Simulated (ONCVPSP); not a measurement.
**Before and after: ONCV potential for Th**

* Element: thorium
* Generator: ONCVPSP 4.0.1
* Type: optimised norm-conserving Vanderbilt (ONCV)
* Functional: PBEsol
* Relativity: fully relativistic
* Frozen core: [Xe] 4f14 5d10
* Valence charge: 12
* Reference configuration: 6s2 6p6 6d2 (charge +2)
* Partial waves: 6s: rc 2.55 bohr, ncon 4, nbas 7, qcut 5.8 1/bohr, 3 projectors, debl 1.8 Ha; 6p: rc 3.20 bohr, ncon 4, nbas 7, qcut 4 1/bohr, 3 projectors, debl 0.6 Ha; 6d: rc 4.00 bohr, ncon 3, nbas 7, qcut 4.1 1/bohr, 2 projectors, debl 3.1 Ha; f scattering state at 0.26 Ha: rc 4.35 bohr, ncon 4, nbas 7, qcut 2.3 1/bohr, 1 projector
* Local potential: polynomial inside 2.25 bohr (lpopt 5, dvloc0 -1 Ha)
* Core correction: Teter function fitted to the true core (icmod 2), fcfact 0.6

Open shells are filled in proportion to 2j + 1.

In the s channel the program set the typed energies aside and used -2.153, 0.050, 1.850 Ha. In the p channel the program set the typed energies aside and used -1.253, 0.050, 0.650 Ha (j = l + 1/2; the other j can differ). In the f channel the program set the typed energies aside and used -0.596 Ha (j = l + 1/2; the other j can differ).

Change: s: qcut 5.2; p: qcut 3.6; d: qcut 3.7; f: qcut 2.1.

Cutoffs: the cutoffs (Ha) at which the residual kinetic energy of the hardest occupied pseudo-wave falls to 1 and 0.1 mHa per electron; they do not see the model core or the augmentation charge, which bear on the density cutoff. Errors are all-electron minus pseudo energies relative to the spin-unpolarised reference configuration.

Problem. What does the change do?

Solution. The potential gets softer (10 Ha and 12 Ha → 8.7 Ha and 11 Ha); of the 3 tests that both files solve, the error grows in 3 and shrinks in 0 by more than 15 % and 0.3 meV (median size 2.6 → 6.9 meV); the range in which the d5/2 phases agree narrows (upper end 4.1 → -0.0); neither file shows a bound ghost.

```tsv
quantity	base	changed
cutoff, loose	10 Ha	8.7 Ha
cutoff, tight	12 Ha	11 Ha
loose cutoff by channel	s 10 Ha, p 5.4 Ha, d 4.6 Ha	s 8.7 Ha, p 5.0 Ha, d 4.3 Ha
bound ghosts	none	none
GHOST(+) flags under 300 eV	f7/2 at 20.7 eV, f5/2 at 21.0 eV, p3/2 at 131.5 eV, s at 147.3 eV	f7/2 at 18.9 eV, f5/2 at 19.3 eV, s at 134.3 eV, d3/2 at 164.6 eV
tests with a reliable result	3 of 4	3 of 4
error for 6s2 6p6 6d2 7s2, meV [ΔE -19.13 eV]	-7.6	-17
error for 6s2 6p6 6d2 7s1, meV [ΔE -12.20 eV]	-2.6	-6.2
error for 6s2 6p6 6d1, meV [ΔE 18.77 eV]	+1.5	+6.9
s: phases at 2.59 bohr within 0.05 rad from the reference energy up to (Ha; the scan ends near 5)	to the end of the scan	4.3
p3/2: phases at 3.25 bohr within 0.05 rad from the reference energy up to (Ha; the scan ends near 5)	2.7	2.7
p1/2: phases at 3.25 bohr within 0.05 rad from the reference energy up to (Ha; the scan ends near 5)	2.3	2.3
d5/2: phases at 4.06 bohr within 0.05 rad from the reference energy up to (Ha; the scan ends near 5)	4.1	-0.0
d3/2: phases at 4.06 bohr within 0.05 rad from the reference energy up to (Ha; the scan ends near 5)	0.0	-0.1
f7/2: phases at 4.41 bohr within 0.05 rad from the reference energy up to (Ha; the scan ends near 5)	n/a	n/a
f5/2: phases at 4.41 bohr within 0.05 rad from the reference energy up to (Ha; the scan ends near 5)	n/a	n/a
rms error of d²Exc/dni dnj with the model core, mHa	3.95	3.87
```

Of two timed runs behind this, the shorter needed 8.5 s of wall time and the longer 9.8 s, on one thread (processor not recorded).
